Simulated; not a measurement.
Initial-state core-level shifts of the lawrencium ion Lr+ when its valence configuration changes from [Rn] 5f14 7s2. Calculated with a radial shooting solver on a logarithmic mesh with Libxc functionals: Dirac Kohn-Sham, PBE, spin-unpolarised, spherical densities, point nucleus; open shells fill j = l - 1/2 first. Shifts are changes of the shell-averaged eigenvalues in eV (positive: less bound).

valence                1s       5s       5p      6s
5f14 7p2           -2.412   -2.391   -2.394  -2.430
5f13 7s2 7p1       -8.679   -9.315   -9.187  -7.160
5f12 6d2 7s2      -11.747  -12.926  -12.616  -8.183
5f13 7s1 7p2       -9.811  -10.441  -10.314  -8.287
5f13 6d1 7s1 7p1   -6.980   -7.557   -7.419  -5.348
5f14 6d2           +2.433   +2.554   +2.575  +2.750
5f14 6d1 7s1       +1.328   +1.388   +1.399  +1.487
5f14 6d0.5 7s1.5   +0.691   +0.721   +0.726  +0.770
5f12 6d3 7s1      -10.067  -11.186  -10.869  -6.409

Cost: 10 timed runs behind this took 0.3 to 0.34 s of wall time each (median 0.32 s), on one thread of Arm Neoverse N1. The hosts were shared, so the times are rough.
